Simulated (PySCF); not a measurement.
Job file and geometry (Å, from GFN2-xTB) of an NMR shielding run on SMILES CC#[C][AlH][C]#CCB(F)F, C6H6AlBF2, GIAO PBE0/pcSseg-1 NMR shielding, non-relativistic, gas phase (PySCF); density fitting, a coarse starting grid and PySCF grid level 2 are the driver's defaults:

```
$ OMP_NUM_THREADS=1 python probes_run.py task.json out

{"job": {"kind": "nmr", "xc": "PBE0", "basis": "pcSseg-1"}, "charge": 0, "multiplicity": 1}
C      4.252311    -1.451560     0.703932
C      3.242260    -0.500131     0.294888
C      2.396145     0.304501    -0.048445
Al     1.025107     1.562862    -0.582112
C     -0.899584     1.268655    -0.530702
C     -2.100807     1.080004    -0.511393
C     -3.539733     0.837601    -0.485521
B     -3.766606    -0.713109    -0.250268
F     -3.836332    -1.581326    -1.237070
F     -3.861937    -1.251810     0.946727
H      4.823730    -1.052028     1.542157
H      3.782392    -2.386210     1.011120
H      4.932505    -1.653643    -0.123806
H      1.479608     2.941336    -1.105345
H     -3.976375     1.437162     0.316436
H     -3.960283     1.166639    -1.438674
```

Q: Write the output of this run.

A: 
```
coarse grid: 15120 points
cycle   1  E = -698.3686037778  dE =  1.100e+00  |g| = 7.995e-01  |ddm| = 4.183e+00
cycle   2  E = -698.2720976530  dE =  9.651e-02  |g| = 1.088e+00  |ddm| = 1.771e+00
cycle   3  E = -698.4889631124  dE = -2.169e-01  |g| = 2.285e-01  |ddm| = 8.918e-01
cycle   4  E = -698.5014945292  dE = -1.253e-02  |g| = 7.696e-02  |ddm| = 2.151e-01
cycle   5  E = -698.5028326050  dE = -1.338e-03  |g| = 2.265e-02  |ddm| = 5.988e-02
cycle   6  E = -698.5029354238  dE = -1.028e-04  |g| = 4.041e-03  |ddm| = 2.450e-02
cycle   7  E = -698.5029377787  dE = -2.355e-06  |g| = 2.889e-03  |ddm| = 5.480e-03
final grid: 145792 points
cycle   8  E = -698.5719805545  dE = -5.551e-05  |g| = 8.752e-03  |ddm| = 5.567e-02
cycle   9  E = -698.5719426274  dE =  3.793e-05  |g| = 1.508e-02  |ddm| = 1.943e-02
cycle  10  E = -698.5719977748  dE = -5.515e-05  |g| = 2.945e-03  |ddm| = 1.212e-02
cycle  11  E = -698.5719999414  dE = -2.167e-06  |g| = 1.935e-04  |ddm| = 2.504e-03
cycle  12  E = -698.5719999438  dE = -2.415e-09  |g| = 1.541e-04  |ddm| = 2.313e-04
cycle  13  E = -698.5719999479  dE = -4.157e-09  |g| = 6.138e-05  |ddm| = 1.303e-04
cycle  14  E = -698.5719999489  dE = -9.500e-10  |g| = 1.831e-05  |ddm| = 6.105e-05
converged SCF energy = -698.5719999489

GIAO shielding tensors (ppm)
atom      isotropic    diamagn.    paramagn.     s11        s22        s33       span
  0 C      180.367     251.641     -71.274    171.801    171.842    197.458     25.657
  1 C       68.565     274.827    -206.262    -32.641    -27.740    266.077    298.719
  2 C       92.518     253.449    -160.931      2.685     11.297    263.573    260.889
  3 Al     380.667     801.358    -420.691    329.411    397.608    414.983     85.573
  4 C       88.655     254.731    -166.076     -1.519      3.601    263.883    265.401
  5 C       76.579     276.035    -199.455    -23.885    -13.706    267.329    291.214
  6 C      179.821     256.013     -76.192    169.293    178.926    191.243     21.951
  7 B       75.673     191.940    -116.268     59.751     80.553     86.715     26.964
  8 F      240.623     467.478    -226.855     70.324    290.577    360.970    290.646
  9 F      241.205     468.819    -227.615     71.254    291.051    361.309    290.055
 10 H       29.591      25.917       3.674     24.751     27.794     36.228     11.477
 11 H       29.586      32.084      -2.498     24.532     28.219     36.007     11.476
 12 H       29.595      25.581       4.015     24.744     27.792     36.250     11.507
 13 H       27.257      30.225      -2.968     23.587     25.923     32.260      8.673
 14 H       29.507      27.635       1.872     25.162     27.725     35.634     10.472
 15 H       29.490      26.302       3.188     25.078     27.731     35.660     10.583
```

Size and cost of the density-fitted run: 207 basis functions, 64 s wall time on 1 thread of an Arm Neoverse N1, shared host; peak memory 0.91 GiB.
